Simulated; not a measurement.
A geometry optimisation was started from the structure below. 1,3,5-trisilacyclohexane, multiplicity 1.

```xyz
18

C     -0.7327     1.3076    -1.0156
Si     1.0701     1.4569    -0.3897
C      1.7796    -0.2896    -0.1714
Si     0.7739    -1.3882     0.9871
C     -1.0233    -1.4399     0.3297
Si    -1.8500     0.2781     0.1296
H     -0.7468     0.8892    -2.0318
H     -1.1781     2.3054    -1.1042
H      1.8936     2.2426    -1.3433
H      1.1015     2.1746     0.8924
H      1.8453    -0.7148    -1.1803
H      2.7739    -0.2680     0.1906
H      1.3294    -2.7877     1.0036
H      0.7755    -0.8181     2.3394
H     -1.6421    -2.0565     0.9800
H     -1.0447    -1.9648    -0.6575
H     -1.9483     0.9327     1.4867
H     -3.1769     0.1405    -0.4454
```
Charge 0, spin multiplicity 1.

**Question.** What does the optimisation end at, by PBE0/def2-SVP, unrestricted?

**Answer.** After 6 energy evaluations the energy has fallen by 14.50 kJ/mol and the intended bonds are there. The end point (C3v): minimum.

Final geometry:
```xyz
18

C     -0.7272     1.3248    -0.9919
Si     1.0611     1.4490    -0.4045
C      1.7764    -0.2821    -0.1798
Si     0.7474    -1.3915     0.9467
C     -1.0352    -1.4444     0.3313
Si    -1.8193     0.2578     0.1160
H     -0.7340     0.8966    -2.0105
H     -1.1602     2.3366    -1.0721
H      1.8816     2.2315    -1.3847
H      1.1014     2.1750     0.9054
H      1.8524    -0.7620    -1.1722
H      2.8044    -0.2083     0.2145
H      1.3265    -2.7732     0.9917
H      0.7734    -0.8412     2.3399
H     -1.6466    -2.0471     1.0247
H     -1.0553    -1.9664    -0.6424
H     -1.9533     0.9137     1.4563
H     -3.1935     0.1309    -0.4686
```

No other multiplicity that converged ends lower. At the end point <S²> = 0.00. Bonds are judged by distance (1.2 times the sum of covalent radii, 1.32 for bridging hydrogen, 1.5 where pieces are held stiffly; atoms across a flat four-ring of two O, N, S or halogen bridges, and doubly bridged s-block atoms, are not joined).
